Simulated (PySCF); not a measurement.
Cl₃Y, singlet, at a GFN2-xTB geometry (such geometries of metal compounds can be far from the true shape) (core potentials on Y).

PySCF was given this input:
```python
from pyscf import gto, scf, dft

mol = gto.Mole()
mol.atom = '''
    Y     0.232733    0.605988    0.376407
    Cl    1.713069   -0.829119   -0.868297
    Cl   -0.876407   -1.257959    1.423178
    Cl   -1.370579    0.696870   -1.418403
'''
mol.basis = 'def2-svp'
mol.ecp = {'Y': 'def2-svp'}
mol.charge = 0
mol.spin = 0
mol.verbose = 5
mol.build()

mf = dft.RKS(mol)
mf.xc = 'pbe0'
mf.kernel()
```

What does this run give for the Mulliken (on the basis functions themselves) charges in atom order, HOMO-LUMO gap, HOMO energy, dipole moment, nuclear repulsion energy?


```yaml
Mulliken (on the basis functions themselves) charges in atom order: Y1 0.77, Cl2 -0.26, Cl3 -0.26, Cl4 -0.26
HOMO-LUMO gap: 5.43 eV
HOMO energy: -8.11 eV
dipole_moment: 8.22 D
nuclear_repulsion_energy: 254.9421 Eh
```
